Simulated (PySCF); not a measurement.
Ions at one geometry of La(Cp)(BH4)2

PySCF 2.14.0, RKS PBE0, La def2-SVP with ECP46, C def2-SVP, H def2-SVP, B def2-SVP; non-relativistic Hamiltonian with scalar-relativistic core potentials where named; density fitting; no spin-orbit coupling; singlets restricted, open shells unrestricted. The geometry is relaxed for charge 0, singlet, vacuum:

```xyz
21

La    0.0000    0.0098   -0.6647
C     0.0000    1.2027    1.8739
C    -1.1481    0.3703    1.8783
C    -0.7103   -0.9739    1.8651
C     0.7103   -0.9739    1.8651
C     1.1481    0.3703    1.8783
H     0.0000    2.2935    1.9260
H    -2.1856    0.7052    1.9098
H    -1.3540   -1.8549    1.8975
H     1.3540   -1.8549    1.8975
H     2.1856    0.7052    1.9098
B     2.2187    0.0003   -2.0697
H     3.2433   -0.0058   -2.7108
H     2.4308    0.0207   -0.8375
H     1.4994   -1.0063   -2.2942
H     1.4901    0.9915   -2.3278
B    -2.2187    0.0003   -2.0697
H    -3.2433   -0.0058   -2.7108
H    -2.4308    0.0207   -0.8375
H    -1.4901    0.9915   -2.3278
H    -1.4994   -1.0063   -2.2942
```

Energies count from the relaxed state; an electron taken off or put on is at rest in vacuum. Charges and spins are Mulliken's.

```tsv
state	energy (eV)	spin squared	charge on La1 (e)	spin on La1 (e)	dipole about the centre of mass (D)
charge 0, singlet, vacuum	0.00	0.00	0.93	0.00	3.39
charge -1, doublet, vacuum	-1.03	0.75	0.28	1.00	5.20
```

**Question.** What does the state charge +1, doublet, vacuum give?

**Answer.** energy (eV) 8.98, spin squared 0.77, charge on La1 (e) 0.97, spin on La1 (e) 0.00, dipole about the centre of mass (D) 7.11.

With an electron taken off (doublet) the charges change, summed by element, by La +0.04 e, C +0.30 e, H +0.60 e, B +0.06 e. The vertical ionisation energy is 8.98 eV, against −ε(HOMO) = 7.30 eV of the relaxed state. The level lies 1.7 eV too high, as is usual for semilocal functionals and global hybrids, which keep a self-interaction error.

With an electron put on (doublet) the charges change, summed by element, by La -0.65 e, C +0.02 e, H -0.37 e, B -0.00 e. The vertical electron affinity is 1.03 eV, against −ε(LUMO) = 2.38 eV of the relaxed state. The basis has no diffuse functions, which an added electron needs. The added electron's level lies above zero.

Open shells may have lower solutions than those found.

No frequency check is given that shows the relaxed geometry to be a minimum.

Run times: 4 timed runs behind this (inputs of 21 atoms) took 17 s to 3.6 min of wall time each, on 4 threads of Arm Neoverse V1. The hosts were shared with other jobs.
